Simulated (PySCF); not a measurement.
Job file and geometry (Å, from GFN2-xTB) of an NMR shielding run on SMILES [CH2](C#C)[GaH][CH]1CCCC1, C₈H₁₃Ga, PySCF, GIAO PBE0/pcSseg-1 NMR shielding, non-relativistic, gas phase; density fitting, a coarse starting grid and PySCF grid level 2 are the driver's defaults:

```
$ OMP_NUM_THREADS=1 python probes_run.py task.json out

{"job": {"kind": "nmr", "xc": "PBE0", "basis": "pcSseg-1"}, "charge": 0, "multiplicity": 1}
C      3.883167     0.937985    -0.066684
C      3.554944    -0.115599     0.405904
C      3.094421    -1.364802     0.956487
Ga     1.017910    -1.363477     0.890867
C     -0.271088    -0.002527     0.055183
C     -0.969041     0.844680     1.126874
C     -2.175572     1.424107     0.386676
C     -2.606424     0.323305    -0.598204
C     -1.460864    -0.706191    -0.610538
H      4.231739     1.843693    -0.465976
H      3.504177    -2.203731     0.379358
H      3.435233    -1.471930     1.994729
H      0.277702    -2.589563     1.649736
H      0.220595     0.665893    -0.663672
H     -1.311498     0.196002     1.942940
H     -0.318836     1.615778     1.546501
H     -1.870404     2.318109    -0.159521
H     -2.978699     1.703016     1.067989
H     -3.540534    -0.141839    -0.284214
H     -2.761490     0.739564    -1.593576
H     -1.742898    -1.581882    -0.010466
H     -1.222950    -1.051207    -1.619251
```

**Question.** What does the program print?

**Answer.** 
```
coarse grid: 80992 points
cycle   1  E = -2236.4242421874  dE =  3.702e-01  |g| = 1.074e+00  |ddm| = 4.419e+00
cycle   2  E = -2236.3289151449  dE =  9.533e-02  |g| = 1.304e+00  |ddm| = 1.662e+00
cycle   3  E = -2236.5612782778  dE = -2.324e-01  |g| = 1.300e-01  |ddm| = 1.038e+00
cycle   4  E = -2236.5637663136  dE = -2.488e-03  |g| = 7.417e-02  |ddm| = 1.756e-01
cycle   5  E = -2236.5649984318  dE = -1.232e-03  |g| = 2.517e-02  |ddm| = 6.921e-02
cycle   6  E = -2236.5651421139  dE = -1.437e-04  |g| = 7.028e-03  |ddm| = 2.203e-02
cycle   7  E = -2236.5651542470  dE = -1.213e-05  |g| = 1.466e-03  |ddm| = 6.929e-03
cycle   8  E = -2236.5651547581  dE = -5.111e-07  |g| = 3.427e-04  |ddm| = 1.842e-03
final grid: 172792 points
cycle   9  E = -2236.5650986044  dE = -8.883e-08  |g| = 3.937e-04  |ddm| = 2.710e-03
cycle  10  E = -2236.5650985862  dE =  1.817e-08  |g| = 4.777e-04  |ddm| = 9.104e-04
cycle  11  E = -2236.5650986456  dE = -5.941e-08  |g| = 5.581e-05  |ddm| = 4.900e-04
cycle  12  E = -2236.5650986464  dE = -7.794e-10  |g| = 1.289e-05  |ddm| = 6.144e-05
converged SCF energy = -2236.5650986464

GIAO shielding tensors (ppm)
atom      isotropic    diamagn.    paramagn.     s11        s22        s33       span
  0 C      115.687     257.701    -142.014     39.825     55.411    251.826    212.000
  1 C       97.321     263.943    -166.622    -10.341      8.227    294.077    304.419
  2 C      173.389     259.809     -86.420    160.579    173.172    186.415     25.836
  3 Ga    1125.216    2638.537   -1513.320    904.492   1156.028   1315.129    410.637
  4 C      147.914     251.839    -103.925    112.069    161.070    170.603     58.534
  5 C      155.514     248.634     -93.120    130.175    165.457    170.910     40.735
  6 C      158.473     248.705     -90.231    133.442    165.173    176.805     43.363
  7 C      161.746     248.358     -86.612    133.490    174.044    177.704     44.214
  8 C      155.406     248.645     -93.238    127.666    164.207    174.346     46.680
  9 H       30.336      34.348      -4.012     24.743     25.750     40.514     15.771
 10 H       29.650      28.629       1.021     24.751     28.125     36.074     11.323
 11 H       29.582      28.100       1.482     24.721     28.157     35.870     11.149
 12 H       24.914      29.029      -4.116     20.206     20.884     33.651     13.444
 13 H       29.739      35.320      -5.581     25.247     28.523     35.447     10.200
 14 H       30.434      32.374      -1.939     24.515     30.109     36.680     12.165
 15 H       29.803      32.202      -2.399     23.826     28.727     36.854     13.028
 16 H       30.214      30.875      -0.661     24.916     27.900     37.827     12.911
 17 H       29.789      29.268       0.521     24.695     27.159     37.514     12.820
 18 H       29.967      29.387       0.580     24.418     27.681     37.800     13.382
 19 H       29.952      29.845       0.108     24.579     27.633     37.645     13.066
 20 H       29.785      32.323      -2.538     23.219     29.943     36.192     12.974
 21 H       29.707      31.921      -2.214     23.990     28.356     36.776     12.786
```

Relativistic effects, spin–orbit coupling among them, are left out; they matter for Ga and for the light atoms bonded to it.

Size and cost of the density-fitted run: 242 basis functions, 73 s wall time on 1 thread of an Arm Neoverse V2, shared host; peak memory 1.1 GiB.
